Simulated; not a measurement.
Steps of a relaxation of CH₄Cl₃GaO (`C[OH+][Ga-]([Cl])([Cl])[Cl]`) with RKS PBE-D4/def2-SVP.

```sh
$ dft run in.yaml --threads 4 --pin off --events-out ev --progress --plain --max-ram 11315MiB
```

```yaml
crystal:
  periodic: [false, false, false]
  atoms:
    - {symbol: C, position_ang: [0.409400, -1.101700, 0.835300]}
    - {symbol: O, position_ang: [0.912000, -0.092700, -0.036000]}
    - {symbol: Ga, position_ang: [-0.445400, 1.061400, -0.628000]}
    - {symbol: Cl, position_ang: [-1.870300, -0.043600, -1.747800]}
    - {symbol: Cl, position_ang: [0.483300, 2.575200, -1.948700]}
    - {symbol: Cl, position_ang: [-1.353300, 2.081500, 1.107100]}
    - {symbol: H, position_ang: [1.186000, -1.756800, 1.150200]}
    - {symbol: H, position_ang: [-0.397300, -1.635100, 0.314800]}
    - {symbol: H, position_ang: [-0.041000, -0.561700, 1.783500]}
    - {symbol: H, position_ang: [1.199800, -0.577600, -0.827600]}
basis:
  gaussian: {orbitals: def2-SVP}
hamiltonian: {xc: pbe, dispersion: d4}
relax: {f_tol: 0.03, max_steps: 200}
```

Positions (Å) and forces (eV/Å) along the path, 15 of 26 steps:

```xyz
10
step=1 energy=-93051.9819 eV
C     0.409   -1.102    0.835   -2.219    1.030    2.292
O     0.912   -0.093   -0.036    1.380   -0.673    0.166
Ga   -0.445    1.061   -0.628   -1.473    3.501   -0.549
Cl   -1.870   -0.044   -1.748   -0.417   -0.915   -0.343
Cl    0.483    2.575   -1.949    0.160   -0.505    0.300
Cl   -1.353    2.082    1.107    0.361   -0.490   -0.052
H     1.186   -1.757    1.150    1.217   -0.891    0.366
H    -0.397   -1.635    0.315   -0.298   -0.315    0.024
H    -0.041   -0.562    1.784    0.739   -0.802   -1.639
H     1.200   -0.578   -0.828    0.550    0.060   -0.564
10
step=4 energy=-93052.6438 eV
C     0.364   -1.099    0.850   -0.058   -0.082    0.056
O     0.843   -0.082   -0.066    0.249   -0.137    0.030
Ga   -0.548    1.238   -0.688   -0.439    0.531   -0.177
Cl   -1.853   -0.177   -1.724    0.038    0.012    0.020
Cl    0.623    2.553   -1.961   -0.013   -0.134    0.086
Cl   -1.290    2.007    1.209    0.075   -0.073   -0.080
H     1.219   -1.719    1.171    0.048   -0.083    0.040
H    -0.425   -1.705    0.363    0.008   -0.047    0.036
H    -0.064   -0.561    1.717    0.037    0.019   -0.062
H     1.213   -0.506   -0.869    0.056   -0.006    0.050
10
step=5 energy=-93052.6696 eV
C     0.370   -1.117    0.851    0.026    0.130   -0.002
O     0.807   -0.086   -0.076    0.070   -0.169    0.076
Ga   -0.592    1.282   -0.709   -0.119    0.105   -0.029
Cl   -1.893   -0.135   -1.734   -0.030    0.025   -0.010
Cl    0.662    2.528   -1.960   -0.016   -0.042    0.027
Cl   -1.269    2.013    1.219    0.004    0.001   -0.035
H     1.254   -1.679    1.206    0.012   -0.021    0.014
H    -0.374   -1.789    0.379    0.003    0.021   -0.037
H    -0.100   -0.574    1.693    0.023   -0.044   -0.025
H     1.217   -0.493   -0.867    0.027   -0.007    0.022
10
step=6 energy=-93052.6748 eV
C     0.385   -1.129    0.854   -0.033    0.010   -0.070
O     0.799   -0.091   -0.067    0.004    0.017    0.004
Ga   -0.619    1.293   -0.716    0.003   -0.020    0.011
Cl   -1.955   -0.086   -1.743    0.004    0.006    0.019
Cl    0.677    2.496   -1.963    0.003   -0.017    0.000
Cl   -1.278    2.049    1.206    0.006   -0.015   -0.012
H     1.277   -1.669    1.224   -0.006   -0.009   -0.003
H    -0.332   -1.820    0.365    0.009   -0.003    0.038
H    -0.113   -0.608    1.691   -0.005    0.003    0.005
H     1.241   -0.487   -0.846    0.015    0.028    0.009
10
step=7 energy=-93052.6764 eV
C     0.381   -1.126    0.846   -0.001   -0.004   -0.013
O     0.806   -0.081   -0.060   -0.042    0.021    0.014
Ga   -0.622    1.290   -0.714    0.018   -0.027    0.009
Cl   -1.967   -0.089   -1.725    0.000   -0.004    0.005
Cl    0.683    2.472   -1.971    0.002    0.004   -0.011
Cl   -1.275    2.042    1.209   -0.001    0.014    0.007
H     1.269   -1.671    1.220   -0.004   -0.007   -0.001
H    -0.334   -1.813    0.350   -0.001    0.000    0.007
H    -0.122   -0.610    1.685    0.002   -0.005   -0.006
H     1.263   -0.465   -0.836    0.027    0.007   -0.010
10
step=10 energy=-93052.6808 eV
C     0.368   -1.146    0.818    0.003   -0.005    0.007
O     0.808   -0.040   -0.007    0.014   -0.036   -0.035
Ga   -0.632    1.289   -0.701    0.020   -0.012    0.012
Cl   -2.004   -0.120   -1.632   -0.002    0.001   -0.001
Cl    0.678    2.389   -2.031    0.000    0.000   -0.002
Cl   -1.259    2.132    1.192    0.001    0.009   -0.010
H     1.249   -1.707    1.185    0.000    0.015   -0.005
H    -0.325   -1.808    0.260    0.014    0.024    0.000
H    -0.164   -0.688    1.673    0.013   -0.019   -0.029
H     1.363   -0.351   -0.753   -0.062    0.024    0.063
10
step=11 energy=-93052.6824 eV
C     0.370   -1.163    0.804   -0.022   -0.002   -0.001
O     0.800   -0.021    0.025   -0.043   -0.044    0.029
Ga   -0.639    1.293   -0.686   -0.003    0.025   -0.010
Cl   -2.028   -0.121   -1.586    0.009    0.007    0.016
Cl    0.690    2.329   -2.054   -0.007   -0.004    0.010
Cl   -1.258    2.208    1.176    0.009   -0.014   -0.028
H     1.259   -1.708    1.174   -0.012   -0.004    0.005
H    -0.292   -1.826    0.207    0.039    0.045    0.030
H    -0.196   -0.749    1.661    0.039   -0.020   -0.059
H     1.377   -0.294   -0.719   -0.009    0.012    0.008
10
step=12 energy=-93052.6825 eV
C     0.368   -1.176    0.792   -0.058    0.034   -0.018
O     0.789   -0.005    0.049    0.033   -0.096   -0.021
Ga   -0.641    1.301   -0.687   -0.019    0.005    0.021
Cl   -2.049   -0.131   -1.530    0.018    0.025   -0.018
Cl    0.705    2.294   -2.073   -0.032   -0.028    0.021
Cl   -1.254    2.256    1.156    0.008    0.009   -0.023
H     1.262   -1.712    1.165   -0.006   -0.002    0.002
H    -0.269   -1.836    0.166    0.052    0.060    0.052
H    -0.221   -0.796    1.650    0.053   -0.028   -0.081
H     1.394   -0.245   -0.685   -0.048    0.022    0.065
10
step=14 energy=-93052.6838 eV
C     0.374   -1.185    0.787   -0.033    0.052   -0.029
O     0.782    0.000    0.062    0.013   -0.085    0.011
Ga   -0.652    1.302   -0.675   -0.004    0.000   -0.004
Cl   -2.061   -0.120   -1.529    0.007    0.011    0.014
Cl    0.707    2.258   -2.073    0.000    0.005   -0.003
Cl   -1.258    2.301    1.145    0.005   -0.012   -0.020
H     1.271   -1.718    1.156   -0.002   -0.002    0.001
H    -0.254   -1.843    0.151    0.026    0.024    0.030
H    -0.222   -0.824    1.647    0.029   -0.021   -0.037
H     1.397   -0.222   -0.670   -0.041    0.029    0.037
10
step=15 energy=-93052.6844 eV
C     0.374   -1.191    0.782    0.011   -0.019   -0.015
O     0.775    0.002    0.074   -0.018    0.059    0.008
Ga   -0.656    1.303   -0.674    0.005    0.000   -0.001
Cl   -2.072   -0.119   -1.512    0.000    0.000    0.001
Cl    0.714    2.239   -2.078   -0.002   -0.004    0.002
Cl   -1.259    2.325    1.132    0.000    0.002   -0.002
H     1.275   -1.722    1.147   -0.006   -0.004    0.006
H    -0.247   -1.847    0.139    0.001    0.000    0.006
H    -0.224   -0.846    1.645    0.004   -0.009   -0.001
H     1.402   -0.194   -0.652    0.005   -0.025   -0.003
10
step=17 energy=-93052.6806 eV rejected
C     0.387   -1.241    0.739   -0.075    0.094    0.046
O     0.736    0.048    0.170    0.182   -0.179   -0.156
Ga   -0.687    1.318   -0.644    0.047    0.079    0.047
Cl   -2.146   -0.120   -1.376    0.017    0.024    0.010
Cl    0.760    2.064   -2.109   -0.083   -0.025    0.074
Cl   -1.273    2.551    1.042    0.054   -0.095   -0.143
H     1.306   -1.751    1.088    0.002    0.037   -0.010
H    -0.166   -1.873    0.010    0.046    0.112    0.047
H    -0.266   -1.028    1.615    0.131   -0.027   -0.204
H     1.433   -0.020   -0.531   -0.321   -0.020    0.291
10
step=18 energy=-93052.6799 eV rejected
C     0.384   -1.204    0.771   -0.128    0.074    0.120
O     0.766    0.037    0.127    0.061   -0.307   -0.024
Ga   -0.658    1.304   -0.669   -0.089    0.073    0.010
Cl   -2.091   -0.118   -1.480    0.022   -0.014    0.007
Cl    0.725    2.189   -2.094    0.016   -0.012   -0.014
Cl   -1.258    2.390    1.097   -0.021    0.026    0.021
H     1.287   -1.736    1.125    0.041    0.028   -0.045
H    -0.221   -1.839    0.094    0.015    0.012   -0.028
H    -0.229   -0.918    1.645   -0.012    0.009    0.004
H     1.378   -0.154   -0.613    0.096    0.112   -0.051
10
step=21 energy=-93052.6859 eV rejected
C     0.386   -1.239    0.741   -0.063    0.081    0.007
O     0.738    0.051    0.180    0.066   -0.156   -0.044
Ga   -0.684    1.317   -0.641    0.012    0.037    0.007
Cl   -2.130   -0.126   -1.386    0.001    0.018    0.027
Cl    0.742    2.069   -2.112   -0.018   -0.004    0.029
Cl   -1.259    2.551    1.041    0.012   -0.050   -0.067
H     1.305   -1.750    1.087   -0.001    0.013   -0.004
H    -0.167   -1.860    0.005    0.037    0.061    0.045
H    -0.267   -1.031    1.613    0.072   -0.019   -0.107
H     1.419   -0.033   -0.526   -0.118    0.019    0.109
10
step=22 energy=-93052.6869 eV
C     0.384   -1.231    0.748   -0.016    0.041   -0.004
O     0.745    0.041    0.162    0.025   -0.061   -0.017
Ga   -0.677    1.315   -0.649   -0.004    0.018    0.009
Cl   -2.124   -0.125   -1.398    0.003    0.003    0.002
Cl    0.742    2.104   -2.105   -0.006   -0.010    0.007
Cl   -1.264    2.510    1.050    0.004   -0.009   -0.016
H     1.300   -1.746    1.097   -0.001    0.003   -0.001
H    -0.180   -1.858    0.028    0.011    0.016    0.014
H    -0.259   -0.999    1.617    0.021   -0.011   -0.033
H     1.416   -0.063   -0.548   -0.038    0.011    0.040
10
step=26 energy=-93052.6883 eV
C     0.393   -1.253    0.724    0.004    0.006   -0.003
O     0.722    0.059    0.216   -0.001   -0.004    0.000
Ga   -0.691    1.321   -0.631    0.000    0.003   -0.001
Cl   -2.163   -0.121   -1.320   -0.002   -0.001    0.000
Cl    0.756    2.011   -2.114   -0.001   -0.001    0.001
Cl   -1.255    2.623    0.994    0.001    0.001   -0.001
H     1.316   -1.749    1.078    0.001   -0.004    0.004
H    -0.121   -1.864   -0.045    0.001    0.002   -0.005
H    -0.289   -1.096    1.579   -0.001    0.001    0.003
H     1.416    0.017   -0.478   -0.002   -0.001    0.002
```

Run time 49 s (4 threads of an Arm Neoverse V1 on a shared host); peak host memory 0.21 GiB.
